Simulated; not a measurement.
The input:
Input:
```yaml
crystal:
  periodic: [false, false, false]
  atoms:
    - {symbol: Sb, position_ang: [0.00000000, 0.00000000, 0.00000000]}
basis:
  gaussian:
    orbitals: def2-TZVP
hamiltonian:
  xc: blyp
total_charge: -1
magnetization: {spin_polarized: true, initial_magnetization: 2}
```

Task: What is the computed number of basis functions (BLYP/def2-TZVP run with an electronic-structure code)?

Result: 50

Task: What is the computed total energy (BLYP/def2-TZVP)?

Result: -240.1938 Eh

Task: Give the <S^2> at the level BLYP/def2-TZVP.

Result: 2.002

A gas-phase anion may not be bound at this level; its values then depend on the basis.
